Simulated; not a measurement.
Gas-phase electronic energies from the program, PBE0-D4/def2-TZVP geometries. CBS: MP2 limit from def2 TZ/QZ plus the TZ coupled-cluster correction, frozen cores. Functionals use def2-TZVPP. B3LYP here is the variant with VWN-RPA as its local correlation; programs differ in this. def2 core potentials past Kr. For Ge, Sb outer-core shells are correlated without core-valence functions, which leaves a few kJ/mol of doubt a bond. Scalar relativity is left out up to krypton. One conformer a species, not always the lowest.

`C#[C][GeH2][SbH2]` + `C[SiH2]S[SiH3]` → `C[SiH2][S][SbH2]` + `C#[C][GeH2][SiH3]`  (redistribution)

```
             level  ΔE (eV)
             B3LYP     0.45
SCS-MP2/def2-TZVPP     0.51
```

Task: What does CCSD(T)/CBS give? (Best estimate.)

Result: Computed: +0.46 eV. The listed levels differ from it by -0.01, 0.05 eV.

Largest T1 diagnostic among the species: 0.013.

From PBE to PBE0 (25 % exact exchange), in def2-TZVPP and without D4, ΔE moves by +0.04 eV.

CCSD(T)/CBS has its own doubt, a few kJ/mol and more with outer-core shells, so smaller differences from it don't rank the levels.

Wall-clock times of runs on species here (9 to 12 atoms): PBE0-D4/def2-TZVPP single point (4 runs), 1.2 to 3.7 s each; CCSD(T)/def2-TZVPP single point (4 runs), 31 s to 2.4 min each. They ran on 4 threads of various AMD EPYC, Arm Neoverse and Intel Xeon processors. The hosts were shared, so the times are rough. The program was a development build.
